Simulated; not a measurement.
A nudged elastic band was laid between two geometries of H5NSi + H5NSi (14 atoms, charge 0, multiplicity 1).

Level of theory: RKS r2SCAN-D4/cc-pVDZ.

```yaml
movable_images: 5
climbing_image: yes
spring: 5.0 eV/Å²
optimiser: quadratic models (default)
start_path: through a guess of the saddle point
force_threshold: 0.03 eV/Å
iteration_limit: 60
end_points: relaxed
```

Image 0:

```xyz
14
Properties=species:S:1:pos:R:3
Si -0.448 0.538 0.036
N -0.279 0.111 1.744
H -1.157 -0.063 2.234
H 0.250 0.785 2.300
H 0.931 0.725 -0.508
H -1.245 1.783 -0.243
H -1.131 -0.611 -0.635
N 1.558 -2.448 1.496
H 1.258 -2.964 0.669
Si 3.226 -1.921 1.483
H 4.108 -3.128 1.376
H 3.647 -0.971 0.386
H 3.482 -1.221 2.784
H 0.882 -1.692 1.666
```

Image 6:

```xyz
14
Properties=species:S:1:pos:R:3
Si 0.711 -0.039 -0.787
N -0.383 -0.757 3.082
H -0.292 -1.618 3.627
H -1.385 -0.670 2.896
H 1.807 0.227 -1.773
H -0.035 1.234 -0.508
H -0.266 -0.984 -1.437
N 1.427 -0.636 0.689
H 0.782 -0.674 1.504
Si 2.880 -1.583 0.886
H 2.692 -3.071 0.738
H 3.885 -1.147 -0.136
H 3.431 -1.356 2.265
H -0.173 -0.004 3.743
```

(1) Which bonds break or form, and what moves?

(2) Give the energies along the band, and the barrier.

(3) What is the geometry of the highest image?

(4) What are the harmonic wavenumbers there?

The band took 31 iterations and about 7 core-minutes.

Results:

(1) Bonds broken: Si1–N2, N8–H14. Bonds formed: Si1–N8, N2–H14. H5NSi + H5NSi becomes H3N + H7NSi2.

(2) The run converged. The highest image is number 2 of 0 to 6, 1.14 eV above the first end and 1.37 eV above the last; the last end lies 0.23 eV below the first. A vibrational analysis at the climbing image gives one clearly imaginary mode, 835i cm⁻¹: a first-order saddle point. The orbitals stay closed-shell, which can raise the energy where a bond breaks towards radicals; this wasn't checked here.

```tsv
image	path coordinate (Å)	energy (eV)	Si1–N2 (Å)	N8–H14 (Å)	Si1–N8 (Å)
0	0.00	0.00	1.77	1.03	3.88
1	1.64	0.02	1.77	1.03	3.45
2	3.29	1.14	1.94	1.44	2.13
3	5.23	0.24	2.87	2.26	1.78
4	7.17	-0.19	3.55	3.53	1.75
5	9.11	-0.23	3.99	3.57	1.74
6	11.06	-0.23	4.08	3.51	1.75
```

(3) 
```xyz
14
Properties=species:S:1:pos:R:3
Si 0.177 -0.007 0.236
N -0.277 -0.214 2.112
H -1.272 -0.359 2.297
H 0.041 0.558 2.704
H 1.491 0.657 -0.064
H -0.756 1.206 0.075
H -0.478 -0.933 -0.749
N 1.242 -1.700 0.983
H 0.897 -2.573 0.570
Si 2.992 -1.664 1.100
H 3.545 -2.930 1.694
H 3.694 -1.440 -0.212
H 3.355 -0.521 2.004
H 0.430 -1.156 2.039
```

(4) 835i, 76, 112, 137, 266, 287, 360, 453, 515, 620, 654, 664, 694, 714, 817, 838, 880, 924, 937, 952, 1005, 1055, 1064, 1105, 1492, 1630, 1893, 1978, 2134, 2154, 2167, 2170, 2179, 3476, 3496, 3576 cm⁻¹.

The run took 120 s on 4 threads of AMD EPYC 9R45 96-Core Processor (Zen 5), on a shared host, peak memory 0.22 GiB.
